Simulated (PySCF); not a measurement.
The multiplicity was assumed; other spin states weren't computed. def2 core potentials replace the inner electrons of Mo.

B3LYP has the VWN-RPA correlation part, as in Gaussian. Excitations are Tamm–Dancoff values on a coarser integration grid. The basis has no diffuse functions, so Rydberg states are missing or too high.

Z-matrix (Å, degrees):
```
O
Mo 1 1.9135
O 2 1.6839 1 115.64
O 2 1.6839 3 109.63 1 -132.90
Mo 1 1.9136 2 97.35 3 114.97
O 5 1.6839 1 115.64 2 -114.96
O 5 1.6839 6 109.63 1 132.91
O 5 1.9135 6 115.64 7 132.90
```
Charge 0, spin multiplicity 1.

### Question
Predict the HOMO, LUMO, HOMO–LUMO gap, T1 excitation (TDA), total energy, S1 excitation (TDA), S1–T1 gap (TDA) and dipole moment from B3LYP-D3(BJ)/def2-SVP // r2SCAN-D4/def2-SVP (PySCF 2.14.0).

### Answer

| Property | Value |
|---|---|
| HOMO | -9.75 eV |
| LUMO | -5.13 eV |
| HOMO–LUMO gap | 4.62 eV |
| T1 excitation (TDA) | 3.27 eV |
| total energy | -15992.96 eV |
| S1 excitation (TDA) | 3.41 eV |
| S1–T1 gap (TDA) | 0.14 eV |
| dipole moment | 0.00 D |
